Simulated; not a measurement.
```yaml
crystal:
  periodic: [false, false, false]
  atoms:
    - {symbol: Si, position_ang: [-0.560935, 0.043185, -0.396768]}
    - {symbol: C, position_ang: [-0.665145, -0.017130, 1.545610]}
    - {symbol: C, position_ang: [0.223994, -1.130329, 2.129031]}
    - {symbol: C, position_ang: [-2.132355, -0.308491, 1.925178]}
    - {symbol: C, position_ang: [-0.261519, 1.338325, 2.158177]}
    - {symbol: H, position_ang: [0.070058, -1.212111, 3.228942]}
    - {symbol: H, position_ang: [-0.006775, -2.124697, 1.692628]}
    - {symbol: H, position_ang: [1.302960, -0.933058, 1.966523]}
    - {symbol: H, position_ang: [-2.463088, -1.309349, 1.581021]}
    - {symbol: H, position_ang: [-2.834530, 0.441705, 1.504545]}
    - {symbol: H, position_ang: [-2.253595, -0.283747, 3.031673]}
    - {symbol: H, position_ang: [-0.908793, 2.164901, 1.800121]}
    - {symbol: H, position_ang: [0.787519, 1.611491, 1.929400]}
    - {symbol: H, position_ang: [-0.358630, 1.303294, 3.266997]}
    - {symbol: C, position_ang: [1.235324, -0.026880, -1.142290]}
    - {symbol: C, position_ang: [1.805747, -1.456544, -1.064251]}
    - {symbol: C, position_ang: [2.187612, 0.946798, -0.424469]}
    - {symbol: C, position_ang: [1.140114, 0.381720, -2.627444]}
    - {symbol: H, position_ang: [2.818410, -1.492172, -1.526193]}
    - {symbol: H, position_ang: [1.908348, -1.815810, -0.021273]}
    - {symbol: H, position_ang: [1.172831, -2.186358, -1.609413]}
    - {symbol: H, position_ang: [2.368435, 0.655112, 0.629917]}
    - {symbol: H, position_ang: [1.802942, 1.988192, -0.425311]}
    - {symbol: H, position_ang: [3.178680, 0.963758, -0.932096]}
    - {symbol: H, position_ang: [0.809143, 1.432626, -2.752349]}
    - {symbol: H, position_ang: [0.439265, -0.262659, -3.198705]}
    - {symbol: H, position_ang: [2.137235, 0.290120, -3.114268]}
    - {symbol: C, position_ang: [-1.396609, 1.648788, -0.976191]}
    - {symbol: H, position_ang: [-1.591981, 1.622799, -2.067366]}
    - {symbol: H, position_ang: [-0.774053, 2.542648, -0.766320]}
    - {symbol: H, position_ang: [-2.372180, 1.793542, -0.468064]}
    - {symbol: C, position_ang: [-1.543566, -1.422091, -1.103475]}
    - {symbol: H, position_ang: [-2.629728, -1.297139, -0.918686]}
    - {symbol: H, position_ang: [-1.234041, -2.387911, -0.654046]}
    - {symbol: H, position_ang: [-1.401073, -1.502528, -2.200792]}
basis:
  gaussian: {orbitals: def2-TZVP}
magnetization: {spin_polarized: true, initial_magnetization: 2}
hamiltonian: {xc: pbe0, dispersion: d4}
scf: {omitted_lower_state_checks: [starts]}
output: {orbitals: {seedname: orbitals}}
```

```sh
$ dft run in.yaml --threads 4 --pin off --events-out ev --progress --plain --max-ram 6963MiB
```

Does this run fit into the memory that it is given?

No. It has 491 basis functions, and the program plans for 8 GiB where 7 GiB are given.

Cost: the PBE0-D4/def2-TZVP single point behind this (35 atoms in its input) lasted 13 s of wall time on 4 threads of Arm Neoverse V1. The host was shared, so the time is rough. The program was a development build.
